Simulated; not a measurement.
A set of 12 reactions (group exchange), with CCSD(T)/CBS values in kJ/mol:

```
                                                                  reaction      ΔE
               `OCC[SiH2]O` + `NC[SiH](O)O` → `O[SiH2]C[SiH](O)O` + `NCCO`   -36.1
`C[O][SnH]([SH])[Cl]` + `COC(C)(O)F` → `C[O][SnH]([Cl])[O]C` + `CC(O)(F)S`    66.6
                                 `C#C[SeH]` + `CBO` → `CB(O)[SeH]` + `C#C`  -108.2
        `[OH][GeH2][OH]` + `C[SiH](O)F` → `[OH][GeH2][CH2][SiH](O)F` + H₂O    13.9
               `O[SiH2][SiH2]O` + `[SiH3]S` → `O[SiH2][SiH2]S` + `O[SiH3]`   -10.4
                 `S[SiH2]CCl` + `O[SiH2]OCF` → `O[SiH2]O[SiH2]S` + `FCCCl`  -152.6
                             `C[Se][GaH2]` + `C#C` → `C#C[Se]C` + `[GaH3]`   151.6
     `O[BH][AlH2]` + `F[SiH]([SiH3])Cl` → `OB[Si](F)([SiH3])Cl` + `[AlH3]`   -18.1
             `FBO[SiH2][SiH3]` + `C#CC=O` → `C#CC(=O)[SiH3]` + `FBO[SiH3]`    13.2
                         `C=[C](O)[GaH2]` + `BCl` → `C=C(O)BCl` + `[GaH3]`   -25.5
              `COC(F)[TeH]` + `C[SiH](N)O` → `C[Si](C)(N)O` + `OC(F)[TeH]`   -97.7
               `OP([SiH3])S` + `C#CC[SiH3]` → `C#CC([SiH3])[SiH3]` + `OPS`     3.8
```

Isolated molecules relaxed with PBE0-D4/def2-TZVP; ΔE leaves out vibrations. CCSD(T)/CBS is the MP2 limit (def2-TZVPP, def2-QZVPP) plus CCSD(T) − MP2 in def2-TZVPP, frozen cores. This one scheme is used for every species. DFT in def2-TZVPP. B3LYP here is the variant with VWN-RPA as its local correlation; programs differ in this. def2 core potentials past Kr. For Ga, Ge, Se, Sn, Te outer-core shells are correlated without core-valence functions, which leaves a few kJ/mol of doubt a bond. Scalar relativity is left out up to krypton. One conformer a species, not always the lowest.

Give the mean, mean absolute and largest difference (level minus CCSD(T)/CBS, kJ/mol) for: PBE-D4, r2SCAN-D4, PBE0-D4, B3LYP-D4, ωB97X-V, ωB97M-V, B2PLYP, PBE, PBE0, HF/def2-TZVPP, CCSD/def2-TZVPP, HF/def2-QZVPP, SCS-MP2/def2-QZVPP, MP2/CBS(def2). (Best estimate.)

The program gave:
| level | mean | mean absolute | largest |
| --- | --- | --- | --- |
| PBE-D4 | 2.1 | 6.9 | 17.7 |
| r2SCAN-D4 | 0.7 | 5.0 | -11.1 |
| PBE0-D4 | 1.6 | 6.0 | -10.9 |
| B3LYP-D4 | 0.9 | 4.5 | -9.1 |
| ωB97X-V | 1.8 | 5.4 | -12.5 |
| ωB97M-V | 0.3 | 4.1 | -9.4 |
| B2PLYP | 1.7 | 4.8 | 15.5 |
| PBE | 3.9 | 7.9 | 19.9 |
| PBE0 | 3.3 | 7.0 | 12.8 |
| HF/def2-TZVPP | 4.4 | 8.8 | 32.4 |
| CCSD/def2-TZVPP | 1.1 | 3.3 | 7.2 |
| HF/def2-QZVPP | 4.0 | 9.5 | 34.0 |
| SCS-MP2/def2-QZVPP | -0.8 | 4.2 | 9.6 |
| MP2/CBS(def2) | -2.4 | 2.6 | -5.7 |

The largest T1 diagnostic in the set is 0.016, for `C#CC=O` (customary mark 0.02).

CCSD(T)/CBS is a level of theory with its own doubt, and the functionals carry their triple-zeta basis error, so these figures describe this set and don't rank the functionals.

Wall-clock times of runs on species here (3 to 14 atoms): PBE-D4/def2-TZVPP single point (46 runs), 0.25 to 7.5 s each on 2 to 4 threads, plus one NVIDIA H100 GPU for 5 of the runs; wB97X-V/def2-TZVPP single point (46 runs), 0.5 to 18 s each on 2 to 4 threads, plus one NVIDIA H100 GPU for 5 of the runs; wB97M-V/def2-TZVPP single point (46 runs), 0.55 to 23 s each on 2 to 4 threads, plus one NVIDIA H100 GPU for 5 of the runs; PBE0-D4/def2-TZVP vibrational analysis (33 runs), 0.8 s to 5.7 min each on 2 to 4 threads. They ran on various AMD EPYC, Arm Neoverse and Intel Xeon processors (where recorded). Some hosts and some GPUs were shared, so the times are rough. The program was a development build.
